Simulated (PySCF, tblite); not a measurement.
Isomers of C3H13N3OSi2, one GFN2-xTB conformer each. Single-point energies are computed at PBE0/pcSseg-1 (PySCF, gas phase, no added dispersion term), electronic only.

Question: Rank them by PBE0/pcSseg-1 energy, lowest first (kJ/mol).
A. `[CH3:1][N:2]([CH3:3])[Si@@H:4]1[NH:5][CH2:6][Si@@H:7]([OH:8])[NH:9]1` with C1–N2–Si4–N5 48°, C6–Si7–O8–H 60°, N2–Si4–N5–C6 -144°, Si4–N5–C6–Si7 28°, N5–C6–Si7–O8 -142°, C6–Si7–N9–Si4 10°
B. `[CH2:1]=[CH:2][CH2:3][Si@H:4]([OH:5])[NH:6][SiH:7]([NH2:8])[NH2:9]` with C1–C2–C3–Si4 -105°, C2–C3–Si4–O5 -68°, C3–Si4–O5–H -147°, C3–Si4–N6–Si7 145°, Si4–N6–Si7–N8 9°

Answer: B (0.0), A (13.1).

As drawn, the lower has a C=C bond outside aromatic rings, which the higher lacks. GFN2-xTB itself gives, in the same order: 102.1, 0.0. GFN2-xTB puts CN(C)[Si@@H]1NC[Si@@H](O)N1 lowest instead.

Which frontier levels, dipoles and rotational constants go with these structures?

```
                     SMILES  HOMO (eV, PBE0/pcSseg-1)  LUMO (eV)  dipole (D)       A, B, C (MHz)
    C=CC[Si@H](O)N[SiH](N)N                     -6.77       0.52        3.29  2840, 516.0, 484.4
CN(C)[Si@@H]1NC[Si@@H](O)N1                     -6.26       1.24        1.51  2631, 655.9, 621.0
```

What happens when harmonic zero-point energies from GFN2-xTB frequencies are added?

```json
{"SMILES": "C=CC[Si@H](O)N[SiH](N)N", "ZPE (kJ/mol)": "440.1", "electronic (kJ/mol)": "0.0", "with ZPE (kJ/mol)": "0.0"}
{"SMILES": "CN(C)[Si@@H]1NC[Si@@H](O)N1", "ZPE (kJ/mol)": "448.7", "electronic (kJ/mol)": "13.1", "with ZPE (kJ/mol)": "21.6"}
```

The zero-point energies span 8.6 kJ/mol. The order is unchanged.

Wall-clock times with 22 atoms in the input: PBE0/pcSseg-1 NMR shielding in PySCF (2 runs), 70 to 88 s each. They ran on one thread of Arm Neoverse N1 or Arm Neoverse V1. Each time covers all that its run computed. The hosts were shared with other jobs, which can slow a run.
